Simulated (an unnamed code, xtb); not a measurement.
One start, two levels: H8Si4 (intended: SMILES [SiH2]1[SiH2][SiH2][SiH2]1), all coordinates scaled by 0.85.

```xyz
12

Si     0.2745     1.1151     0.6945
Si    -0.4906     0.7451    -1.0026
Si    -0.2745    -1.1151    -0.6945
Si     0.4906    -0.7451     1.0026
H      1.3713     1.7061     0.5969
H     -0.5502     1.6292     1.4801
H      0.2269     1.1529    -1.9409
H     -1.6945     1.0759    -1.0577
H      0.5502    -1.6292    -1.4801
H     -1.3713    -1.7061    -0.5969
H      1.6945    -1.0759     1.0576
H     -0.2269    -1.1529     1.9409
```
Charge 0, spin multiplicity 1.

With GFN2-xTB (xtb 6.7.1) the first stationary point (minimum) lies 487.4 kcal/mol below the start; the intended bonds are there; point group D4h.

### Question
What does PBE0-D3(BJ)/def2-TZVP, restricted in the unnamed code give from the same start?

### Answer
The same connectivity: the first stationary point (first-order saddle, 73i cm⁻¹; D4h, probably held by the symmetry of the start) lies 334.3 kcal/mol below the start; after following the imaginary mode down by a further 1.65 kcal/mol, the intended bonds are there; point group D2d.
Bond lengths (Å): Si1–Si2 2.351, Si1–Si4 2.351, Si1–H5 1.487, Si1–H6 1.490, Si2–Si3 2.351, Si2–H7 1.490, Si2–H8 1.487, Si3–Si4 2.351, Si3–H9 1.487, Si3–H10 1.490, Si4–H11 1.490, Si4–H12 1.487; angles (°): Si2–Si1–Si4 86.6, Si2–Si1–H5 120.1, Si2–Si1–H6 109.3, Si4–Si1–H5 120.1, Si4–Si1–H6 109.3, H5–Si1–H6 109.3, Si1–Si2–Si3 86.6, Si1–Si2–H7 109.3, Si1–Si2–H8 120.1, Si3–Si2–H7 109.3, Si3–Si2–H8 120.1, H7–Si2–H8 109.3, Si2–Si3–Si4 86.6, Si2–Si3–H9 120.1 (the first ones only).  Bonds are judged by distance (1.2 times the sum of covalent radii, 1.32 for bridging hydrogen, 1.5 where pieces are held stiffly; atoms across a flat four-ring of two O, N, S or halogen bridges, and doubly bridged s-block atoms, are not joined).
